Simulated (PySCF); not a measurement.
Members of one series of related molecules.

All values: PBE0/pcSseg-1 (PySCF) at GFN2-xTB geometries, gas phase, one conformer each.

Task: Rank by HOMO energy, lowest first.
A. `O=P(O)(O)c1ccccn1`
B. `O=P(O)(O)c1ccc(Cl)cc1`
C. `O=P(O)(O)c1ccccc1F`
D. `s1cc(P(O)(=O)O)cc1`

Result: A (-8.07 eV), C (-7.74 eV), B (-7.59 eV), D (-7.43 eV).

Task: Rank by the highest IAO charge on any atom, highest value first.
A. `O=P(O)(O)c1ccccn1`
B. `O=P(c1ccc(cc1)C)(O)O`
C. `O=P(O)(O)c1cccs1`

Result: C (+1.884 e), A (+1.868 e), B (+1.853 e).

All values together:

| SMILES | change | formula | μ (D) | HOMO (eV) | LUMO (eV) | lowest IAO charge (e) | highest IAO charge (e) | lowest Hirshfeld charge (e) | highest Hirshfeld charge (e) |
| --- | --- | --- | --- | --- | --- | --- | --- | --- | --- |
| O=P(O)(O)c1ccncc1 | parent | C5H6NO3P | 3.14 | -7.75 | -1.58 | -0.892 (O) | +1.866 (P) | -0.387 (O) | +0.513 (P) |
| Cc1cccc(P(=O)(O)O)c1 | 4-pyridyl replaced by m-tolyl | C7H9O3P | 1.92 | -7.38 | -0.88 | -0.919 (O) | +1.854 (P) | -0.407 (O) | +0.510 (P) |
| O=P(O)(O)c1ccsc1 | 4-pyridyl replaced by 3-thienyl | C4H5O3PS | 1.34 | -7.43 | -0.91 | -0.920 (O) | +1.869 (P) | -0.409 (O) | +0.512 (P) |
| O=P(O)(O)c1cccnc1 | 4-pyridyl replaced by 3-pyridyl | C5H6NO3P | 2.73 | -7.69 | -1.38 | -0.912 (O) | +1.861 (P) | -0.401 (O) | +0.514 (P) |
| O=P(O)(O)c1ccc(Cl)cc1 | 4-pyridyl replaced by 4-ClC6H4 | C6H6ClO3P | 0.80 | -7.59 | -1.23 | -0.916 (O) | +1.859 (P) | -0.404 (O) | +0.513 (P) |
| Cc1ccccc1P(=O)(O)O | 4-pyridyl replaced by o-tolyl | C7H9O3P | 1.66 | -7.37 | -0.87 | -0.921 (O) | +1.846 (P) | -0.405 (O) | +0.515 (P) |
| O=P(O)(O)c1ccc(F)cc1 | 4-pyridyl replaced by 4-FC6H4 | C6H6FO3P | 0.80 | -7.71 | -0.97 | -0.917 (O) | +1.859 (P) | -0.405 (O) | +0.512 (P) |
| O=P(O)(O)c1ccccc1F | 4-pyridyl replaced by 2-FC6H4 | C6H6FO3P | 4.97 | -7.74 | -1.21 | -0.885 (O) | +1.875 (P) | -0.392 (O) | +0.496 (P) |
| Cc1ccc(P(=O)(O)O)cc1 | 4-pyridyl replaced by p-tolyl | C7H9O3P | 2.35 | -7.46 | -0.85 | -0.919 (O) | +1.853 (P) | -0.408 (O) | +0.508 (P) |
| O=P(O)(O)c1ccccn1 | 4-pyridyl replaced by 2-pyridyl | C5H6NO3P | 5.15 | -8.07 | -1.60 | -0.904 (O) | +1.868 (P) | -0.398 (O) | +0.501 (P) |
| O=P(O)(O)c1cccs1 | 4-pyridyl replaced by 2-thienyl | C4H5O3PS | 4.03 | -7.51 | -1.27 | -0.896 (O) | +1.884 (P) | -0.388 (O) | +0.498 (P) |
| O=P(O)(O)c1cccc(F)c1 | 4-pyridyl replaced by 3-FC6H4 | C6H6FO3P | 0.71 | -7.67 | -1.22 | -0.915 (O) | +1.861 (P) | -0.403 (O) | +0.515 (P) |

Conformers: `[O:1]=[P:2]([OH:3])([OH:4])[c:5]1[cH:6][cH:7][n:8][cH:9][cH:10]1` with O1–P2–O3–H -166°, O1–P2–O4–H -13°, O1–P2–C5–C6 139°; `[CH3:1][c:2]1[cH:3][cH:4][cH:5][c:6]([P:7](=[O:8])([OH:9])[OH:10])[cH:11]1` with C5–C6–P7–O8 178°, C6–P7–O9–H 110°, C6–P7–O10–H -147°; `[O:1]=[P:2]([OH:3])([OH:4])[c:5]1[cH:6][cH:7][s:8][cH:9]1` with O1–P2–O3–H -1°, O1–P2–O4–H -2°, O1–P2–C5–C6 -171°; `[O:1]=[P:2]([OH:3])([OH:4])[c:5]1[cH:6][cH:7][cH:8][n:9][cH:10]1` with O1–P2–O3–H 0°, O1–P2–O4–H 0°, O1–P2–C5–C6 180°; `[O:1]=[P:2]([OH:3])([OH:4])[c:5]1[cH:6][cH:7][c:8]([Cl:9])[cH:10][cH:11]1` with O1–P2–O3–H 1°, O1–P2–O4–H -3°, O1–P2–C5–C6 0°; `[CH3:1][c:2]1[cH:3][cH:4][cH:5][cH:6][c:7]1[P:8](=[O:9])([OH:10])[OH:11]` with C6–C7–P8–O9 4°, C7–P8–O10–H -129°, C7–P8–O11–H 124°; `[O:1]=[P:2]([OH:3])([OH:4])[c:5]1[cH:6][cH:7][c:8]([F:9])[cH:10][cH:11]1` with O1–P2–O3–H -1°, O1–P2–O4–H 1°, O1–P2–C5–C6 0°; `[O:1]=[P:2]([OH:3])([OH:4])[c:5]1[cH:6][cH:7][cH:8][cH:9][c:10]1[F:11]` with O1–P2–O3–H -160°, O1–P2–O4–H -34°, O1–P2–C5–C6 -101°; `[CH3:1][c:2]1[cH:3][cH:4][c:5]([P:6](=[O:7])([OH:8])[OH:9])[cH:10][cH:11]1` with C4–C5–P6–O7 172°, C5–P6–O8–H 110°, C5–P6–O9–H -149°; `[O:1]=[P:2]([OH:3])([OH:4])[c:5]1[cH:6][cH:7][cH:8][cH:9][n:10]1` with O1–P2–O3–H -169°, O1–P2–O4–H 1°, O1–P2–C5–C6 -29°; `[O:1]=[P:2]([OH:3])([OH:4])[c:5]1[cH:6][cH:7][cH:8][s:9]1` with O1–P2–O3–H -166°, O1–P2–O4–H -19°, O1–P2–C5–C6 2°; `[O:1]=[P:2]([OH:3])([OH:4])[c:5]1[cH:6][cH:7][cH:8][c:9]([F:10])[cH:11]1` with O1–P2–O3–H -1°, O1–P2–O4–H 0°, O1–P2–C5–C6 0°.

Task: Give the shifts from the parent, `O=P(O)(O)c1ccncc1`.

Result: 
```csv
SMILES,change in μ (D),change in HOMO (eV),change in LUMO (eV)
Cc1cccc(P(=O)(O)O)c1,-1.22,+0.37,+0.70
O=P(O)(O)c1ccsc1,-1.80,+0.32,+0.67
O=P(O)(O)c1cccnc1,-0.41,+0.06,+0.20
O=P(O)(O)c1ccc(Cl)cc1,-2.34,+0.16,+0.35
Cc1ccccc1P(=O)(O)O,-1.48,+0.38,+0.71
O=P(O)(O)c1ccc(F)cc1,-2.34,+0.04,+0.61
O=P(O)(O)c1ccccc1F,+1.83,+0.01,+0.37
Cc1ccc(P(=O)(O)O)cc1,-0.79,+0.29,+0.73
O=P(O)(O)c1ccccn1,+2.01,-0.32,-0.02
O=P(O)(O)c1cccs1,+0.89,+0.24,+0.31
O=P(O)(O)c1cccc(F)c1,-2.43,+0.08,+0.36
```

Time and hardware: 12 timed runs behind this (PBE0/pcSseg-1 NMR shielding; inputs of 14 to 20 atoms) took 28 s to 3 min of wall time each (median 46 s), on one thread of various Arm Neoverse and Intel Xeon processors (where recorded). Some hosts were shared with other jobs.
